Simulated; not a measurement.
The numbers below are computed, except where a source is named.
Pd IV, configuration [Kr] 4d7 (the NIST ground configuration).

Code: a radial shooting solver on a logarithmic mesh with Libxc functionals. Model: Dirac Kohn-Sham, PW91, spin-unpolarised, spherical densities, point nucleus; open shells fill j = l - 1/2 first.

Energy parts (hartree):
total: -5045.40089
kinetic: 5270.27053
electron-nucleus: -12165.34440
Hartree: 1993.37148
exchange-correlation: -143.69850

Orbitals (lengths in bohr, moments of r in powers of bohr; r(90%) holds 90 % of the orbital's charge):
orbital,occ.,eigenvalue (hartree),r(90%),<r^4>,<1/r>,small-component weight
1s1/2,2,-889.2384,0.0571,4.882e-06,48.24,2.83e-02
2s1/2,2,-131.1144,0.214,0.0008734,11.09,5.91e-03
2p1/2,2,-121.7368,0.192,0.0005709,11.07,5.92e-03
2p3/2,4,-115.8765,0.198,0.0006541,10.43,5.69e-03
3s1/2,2,-24.88986,0.559,0.04162,3.863,1.65e-03
3p1/2,2,-21.18874,0.560,0.04154,3.768,1.59e-03
3p3/2,4,-20.16699,0.575,0.04634,3.613,1.53e-03
3d3/2,4,-13.61184,0.564,0.04296,3.445,1.42e-03
3d5/2,6,-13.40807,0.569,0.04449,3.404,1.40e-03
4s1/2,2,-4.63092,1.36,1.482,1.475,4.15e-04
4p1/2,2,-3.47552,1.48,2.065,1.358,3.62e-04
4p3/2,4,-3.30644,1.52,2.314,1.311,3.45e-04
4d3/2,4,-1.54334,2.01,7.094,1.022,2.23e-04
4d5/2,3,-1.52217,2.03,7.386,1.011,2.19e-04
5s1/2,0,-1.12780,3.45,60.24,0.5398,7.62e-05
5p1/2,0,-0.87276,3.94,103.8,0.4663,5.90e-05
5p3/2,0,-0.85143,4.02,112.7,0.4551,5.70e-05

The highest occupied level is 4d5/2 at -41.420 eV. For comparison, the ionisation energy in NIST's Atomic Spectra Database is 46 eV (theoretical). In exact Kohn-Sham theory the highest level is minus the ionisation energy, but local and semilocal functionals leave it too shallow, through self-interaction and a potential that decays too fast; potentials with the right tail come closer.

Run on one thread of a shared host, so times are rough (Intel(R) Xeon(R) Platinum 8559C): 0.14 s of CPU time, 0.14 s wall, 14 iterations on 2501 mesh points.

Beside tabulated values, note that spin-unpolarised runs miss the spin-polarisation part of the exchange energy of open shells.
